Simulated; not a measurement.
The numbers below are computed, except where a source is named.
Species: Nd3+. Configuration: [Xe] 4f2.75 5d0.25 (fractional occupations, a model configuration). Code: a radial shooting solver on a logarithmic mesh with Libxc functionals. Model: scalar-relativistic Kohn-Sham, BLYP, spin-polarised, spherical densities, finite nucleus; open shells are filled with parallel spins first (spin-orbit coupling, left out, can overturn this in heavy ions); Fermi nuclear charge, rms radius 4.9123 fm.

Radial electron density D(r) = 4 pi r^2 rho(r):

```
   r/bohr * D(r) (the largest magnitude, 105, reaches the edge; | marks zero)
 0.002308 |     *
 0.003078 |         *
 0.004105 |              *
 0.005475 |                    *
 0.007303 |                           *
  0.00974 |                                  *
   0.0131 |                                       *
  0.01747 |                                         *
   0.0233 |                                      *
  0.03107 |                                    *
  0.04144 |                                       *
  0.05527 |                                                *
  0.07372 |                                                      *
  0.09911 |                                               *
   0.1322 |                                        *
   0.1763 |                                             *
   0.2352 |                                            *
   0.3136 |                          *
   0.4183 |                 *
   0.5624 |                    *
   0.7501 |              *
        1 |       *
    1.334 |    *
     1.78 |  *
    2.374 |*
    3.192 *
    4.257 *
    5.677 *
```

D(r) has 4 maxima, at r = 0.0164, 0.0731, 0.205, 0.562 bohr, and minima at 0.0316, 0.134, 0.412 bohr, inside which lie 1.95, 11.13, 29.10 electrons.

The calculation behind this took 0.54 s of wall time on one thread (processor not recorded).
